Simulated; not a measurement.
Born–Oppenheimer molecular dynamics of C2H7AlFN (12 atoms, charge 0, multiplicity 1). It starts from a relaxed structure.

The calculation used RKS PBE-D4/6-31G.

```json
{"ensemble": "NVE (velocity Verlet)", "time step": "1 fs", "steps asked": "109", "starting velocities drawn for": "1000 K", "masses": "H 2.014 u", "seed": "879613"}
```

Frames 1 fs apart, positions in Å, forces in eV/Å.

Velocities at 30 fs (Å/ps):

```
C -5.50 -5.16 -8.67
C 1.57 2.93 -3.53
N -1.09 -0.30 5.08
F -2.60 0.12 3.29
Al 1.44 -3.83 0.85
H -14.23 0.40 6.55
H 40.41 22.99 14.42
H 3.13 23.77 -17.37
H -4.56 -0.11 15.62
H 24.91 -9.71 5.98
H 4.82 10.73 -10.84
H -18.19 17.57 -19.39
```

```xyz
12
Properties=species:S:1:pos:R:3:forces:R:3 time_fs=30 energy_less_start_eV=0.540 T=589
C -1.174 0.483 0.637 -1.02 0.54 0.81
C 0.143 -0.018 0.342 0.71 -0.32 -0.98
N 1.141 0.221 1.182 1.02 -2.03 -3.64
F -0.586 0.441 -2.587 0.52 -0.35 0.67
Al 0.416 -0.720 -1.633 -0.34 0.97 -0.17
H -1.072 1.008 1.589 -1.14 0.32 0.65
H -2.027 -0.237 0.566 0.67 0.05 0.33
H -1.437 1.204 -0.148 0.06 0.28 -0.35
H 2.042 -0.085 0.774 -0.03 0.20 0.44
H 1.215 0.644 2.057 -0.61 1.18 2.32
H -0.247 -2.132 -1.639 -0.31 -0.92 0.02
H 2.011 -0.558 -1.710 0.48 0.07 -0.09
12
Properties=species:S:1:pos:R:3:forces:R:3 time_fs=31 energy_less_start_eV=0.561 T=571
C -1.180 0.478 0.629 0.35 2.45 0.95
C 0.145 -0.015 0.338 0.69 -0.25 -0.72
N 1.140 0.220 1.186 0.84 -1.79 -3.25
F -0.588 0.441 -2.583 0.51 -0.37 0.69
Al 0.417 -0.724 -1.632 -0.44 1.20 -0.25
H -1.089 1.009 1.597 -1.05 0.10 0.16
H -1.985 -0.214 0.581 -0.80 -1.15 0.09
H -1.433 1.229 -0.167 0.18 -0.27 0.16
H 2.037 -0.084 0.791 0.24 0.05 0.20
H 1.238 0.637 2.068 -0.79 1.06 2.02
H -0.243 -2.123 -1.649 -0.38 -1.09 0.04
H 1.994 -0.540 -1.730 0.67 0.06 -0.09
12
Properties=species:S:1:pos:R:3:forces:R:3 time_fs=32 energy_less_start_eV=0.675 T=486
C -1.186 0.475 0.622 1.98 4.41 1.06
C 0.147 -0.012 0.334 0.60 -0.15 -0.45
N 1.140 0.218 1.187 0.67 -1.24 -2.21
F -0.591 0.441 -2.579 0.50 -0.39 0.71
Al 0.418 -0.727 -1.631 -0.54 1.35 -0.34
H -1.111 1.010 1.606 -0.91 -0.08 -0.26
H -1.947 -0.197 0.597 -2.47 -2.57 -0.12
H -1.429 1.252 -0.184 0.22 -0.76 0.58
H 2.034 -0.084 0.809 0.56 -0.11 -0.06
H 1.258 0.636 2.090 -1.02 0.67 1.14
H -0.240 -2.120 -1.660 -0.41 -1.19 0.06
H 1.980 -0.522 -1.750 0.81 0.05 -0.09
12
Properties=species:S:1:pos:R:3:forces:R:3 time_fs=33 energy_less_start_eV=0.802 T=395
C -1.190 0.476 0.615 3.09 5.74 1.08
C 0.150 -0.010 0.329 0.49 -0.04 -0.18
N 1.140 0.214 1.187 0.55 -0.64 -1.01
F -0.593 0.441 -2.575 0.49 -0.40 0.71
Al 0.419 -0.730 -1.631 -0.62 1.39 -0.43
H -1.138 1.012 1.613 -0.73 -0.19 -0.57
H -1.920 -0.191 0.612 -3.59 -3.56 -0.25
H -1.424 1.271 -0.199 0.21 -1.11 0.85
H 2.033 -0.084 0.826 0.85 -0.25 -0.28
H 1.273 0.637 2.116 -1.25 0.21 0.08
H -0.240 -2.122 -1.671 -0.40 -1.18 0.08
H 1.970 -0.504 -1.771 0.89 0.03 -0.08
12
Properties=species:S:1:pos:R:3:forces:R:3 time_fs=34 energy_less_start_eV=0.805 T=393
C -1.191 0.481 0.609 2.92 5.69 1.05
C 0.153 -0.007 0.324 0.40 0.08 0.07
N 1.141 0.211 1.187 0.53 -0.17 -0.01
F -0.594 0.440 -2.571 0.47 -0.40 0.72
Al 0.420 -0.732 -1.630 -0.67 1.34 -0.51
H -1.167 1.012 1.618 -0.51 -0.22 -0.75
H -1.911 -0.203 0.626 -3.43 -3.41 -0.34
H -1.418 1.286 -0.209 0.14 -1.32 0.98
H 2.036 -0.085 0.842 1.00 -0.34 -0.41
H 1.282 0.640 2.143 -1.42 -0.17 -0.84
H -0.242 -2.130 -1.681 -0.34 -1.09 0.10
H 1.964 -0.485 -1.791 0.91 0.01 -0.06
12
Properties=species:S:1:pos:R:3:forces:R:3 time_fs=35 energy_less_start_eV=0.683 T=481
C -1.191 0.491 0.604 1.66 4.33 1.07
C 0.157 -0.005 0.319 0.33 0.21 0.31
N 1.142 0.207 1.186 0.65 0.10 0.64
F -0.596 0.439 -2.566 0.44 -0.39 0.71
Al 0.421 -0.734 -1.630 -0.69 1.22 -0.60
H -1.200 1.012 1.620 -0.28 -0.18 -0.79
H -1.919 -0.231 0.638 -2.16 -2.19 -0.47
H -1.411 1.293 -0.215 0.03 -1.36 0.97
H 2.044 -0.087 0.856 0.92 -0.35 -0.44
H 1.284 0.641 2.166 -1.50 -0.43 -1.48
H -0.245 -2.144 -1.690 -0.25 -0.92 0.13
H 1.963 -0.467 -1.813 0.86 -0.02 -0.04
12
Properties=species:S:1:pos:R:3:forces:R:3 time_fs=36 energy_less_start_eV=0.560 T=573
C -1.188 0.504 0.600 0.19 2.43 1.14
C 0.161 -0.002 0.314 0.27 0.33 0.53
N 1.143 0.204 1.186 0.88 0.18 0.94
F -0.597 0.438 -2.561 0.40 -0.38 0.69
Al 0.421 -0.735 -1.630 -0.67 1.04 -0.67
H -1.233 1.010 1.617 -0.07 -0.09 -0.73
H -1.936 -0.270 0.648 -0.63 -0.62 -0.64
H -1.404 1.295 -0.216 -0.11 -1.25 0.81
H 2.057 -0.092 0.868 0.64 -0.29 -0.37
H 1.279 0.641 2.182 -1.51 -0.58 -1.86
H -0.249 -2.161 -1.699 -0.13 -0.70 0.15
H 1.966 -0.449 -1.834 0.75 -0.07 -0.01
12
Properties=species:S:1:pos:R:3:forces:R:3 time_fs=37 energy_less_start_eV=0.512 T=611
C -1.186 0.519 0.597 -0.87 0.60 1.25
C 0.165 0.001 0.310 0.20 0.43 0.72
N 1.146 0.200 1.186 1.16 0.12 0.97
F -0.598 0.437 -2.555 0.36 -0.36 0.67
Al 0.421 -0.736 -1.630 -0.61 0.84 -0.74
H -1.267 1.008 1.611 0.11 0.03 -0.56
H -1.957 -0.311 0.655 0.56 0.69 -0.78
H -1.397 1.290 -0.213 -0.28 -0.98 0.51
H 2.072 -0.098 0.878 0.22 -0.18 -0.25
H 1.266 0.638 2.189 -1.44 -0.63 -2.00
H -0.255 -2.183 -1.707 0.00 -0.45 0.18
H 1.972 -0.431 -1.855 0.59 -0.12 0.04
12
Properties=species:S:1:pos:R:3:forces:R:3 time_fs=38 energy_less_start_eV=0.530 T=599
C -1.185 0.535 0.594 -1.39 -0.95 1.37
C 0.169 0.004 0.306 0.12 0.52 0.87
N 1.149 0.197 1.188 1.36 -0.03 0.77
F -0.599 0.436 -2.549 0.31 -0.34 0.64
Al 0.421 -0.737 -1.631 -0.52 0.64 -0.79
H -1.301 1.006 1.603 0.25 0.17 -0.33
H -1.975 -0.349 0.658 1.31 1.58 -0.87
H -1.392 1.281 -0.208 -0.46 -0.59 0.07
H 2.089 -0.104 0.887 -0.22 -0.05 -0.13
H 1.247 0.631 2.187 -1.31 -0.58 -1.90
H -0.260 -2.206 -1.714 0.12 -0.19 0.20
H 1.981 -0.413 -1.877 0.41 -0.17 0.09
12
Properties=species:S:1:pos:R:3:forces:R:3 time_fs=39 energy_less_start_eV=0.578 T=564
C -1.184 0.550 0.593 -1.49 -2.23 1.50
C 0.174 0.008 0.303 0.05 0.59 0.99
N 1.152 0.194 1.189 1.42 -0.25 0.34
F -0.600 0.434 -2.543 0.26 -0.30 0.61
Al 0.421 -0.737 -1.631 -0.41 0.45 -0.82
H -1.333 1.005 1.592 0.35 0.32 -0.05
H -1.987 -0.380 0.657 1.71 2.10 -0.90
H -1.389 1.268 -0.203 -0.65 -0.12 -0.45
H 2.105 -0.111 0.895 -0.58 0.06 -0.01
H 1.221 0.622 2.175 -1.12 -0.43 -1.55
H -0.264 -2.230 -1.720 0.24 0.05 0.22
H 1.992 -0.397 -1.897 0.22 -0.23 0.14
12
Properties=species:S:1:pos:R:3:forces:R:3 time_fs=40 energy_less_start_eV=0.626 T=528
C -1.185 0.563 0.593 -1.35 -3.22 1.57
C 0.178 0.012 0.301 -0.01 0.64 1.06
N 1.157 0.190 1.191 1.30 -0.53 -0.32
F -0.600 0.432 -2.536 0.20 -0.26 0.56
Al 0.420 -0.738 -1.632 -0.28 0.28 -0.83
H -1.364 1.006 1.582 0.41 0.45 0.23
H -1.990 -0.401 0.652 1.88 2.38 -0.89
H -1.389 1.256 -0.200 -0.81 0.32 -0.95
H 2.117 -0.118 0.904 -0.81 0.14 0.07
H 1.190 0.611 2.156 -0.90 -0.18 -0.92
H -0.268 -2.254 -1.726 0.33 0.27 0.24
H 2.005 -0.381 -1.917 0.03 -0.29 0.19
12
Properties=species:S:1:pos:R:3:forces:R:3 time_fs=41 energy_less_start_eV=0.650 T=510
C -1.187 0.573 0.595 -1.12 -3.84 1.50
C 0.182 0.017 0.300 -0.06 0.65 1.06
N 1.163 0.186 1.193 1.01 -0.85 -1.16
F -0.601 0.431 -2.529 0.13 -0.22 0.51
Al 0.419 -0.738 -1.634 -0.14 0.14 -0.82
H -1.392 1.008 1.572 0.45 0.57 0.47
H -1.985 -0.410 0.642 1.90 2.47 -0.84
H -1.393 1.245 -0.201 -0.89 0.62 -1.28
H 2.126 -0.124 0.912 -0.89 0.18 0.13
H 1.155 0.599 2.132 -0.67 0.17 -0.05
H -0.269 -2.276 -1.730 0.41 0.45 0.25
H 2.017 -0.367 -1.937 -0.14 -0.35 0.24
```

Of the whole run (109 fs, mean temperature of the second half 507 K): The conserved energy stayed within 2.1 meV per atom of its start (net change 1.1 meV per atom), so the integration is sound. Over the second half the temperature averaged 0.51 of the 1000 K drawn at the start: a run that starts near a minimum puts about half its kinetic energy into the potential. A run of 0.11 ps of so small a system gives no equilibrium averages. Limits of this set-up: no polarisation functions.

Time of the run: 8.3 min on 1 thread of Intel(R) Xeon(R) Platinum 8259CL CPU @ 2.50GHz (Skylake/Cascade Lake) (shared host), peak memory 0.14 GiB.
